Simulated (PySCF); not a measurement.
How methods differ on the ionisation energy of Np⁵³⁺

Np⁵³⁺ [Kr] 4d4 [4d3/2^4, M_J = 0] → Np⁵⁴⁺ [Kr] 4d3 [4d3/2^3, M_J = 3/2], as a difference of total energies. All numbers are calculated (PySCF 2.14, the two-component X2C-1e Hamiltonian, in an even-tempered Gaussian basis (16 s from 8.3 bohr⁻², ratio 2.8; 14 p from 11 bohr⁻², ratio 2.8; 9 d from 11 bohr⁻², ratio 2.8; 3 f from 41 bohr⁻², ratio 3)). Correlated levels: [Ar] 3d10 frozen; the 90 highest virtual spinors dropped. "Screened" scales the spin-orbit matrix elements by Boettger's factors to mimic the two-electron term; Breit and QED terms are absent.

```json
{"method": "GHF (spin-free)", "ionisation energy (eV)": "3151.5"}
{"method": "GMP2 (spin-free)", "ionisation energy (eV)": "3151.4"}
{"method": "GHF (screened spin-orbit)", "ionisation energy (eV)": "3182.9"}
{"method": "GMP2 (screened spin-orbit)", "ionisation energy (eV)": "3183.3"}
```

Breit and QED terms and the two-electron picture change are absent.

The spin-free rows relax to the high-spin LS determinant and lack the spin-orbit shift.

The labels give the starting determinants; with spin-orbit coupling the two ends relaxed to ⟨J²⟩ = 0.00, ⟨L²⟩ = 2.63, ⟨S²⟩ = 2.63 and ⟨J²⟩ = 3.75, ⟨L²⟩ = 7.65, ⟨S²⟩ = 2.22.

For comparison: 3181 ± 5 eV (theoretical estimate listed by NIST; NIST Atomic Spectra Database, ionization energies).
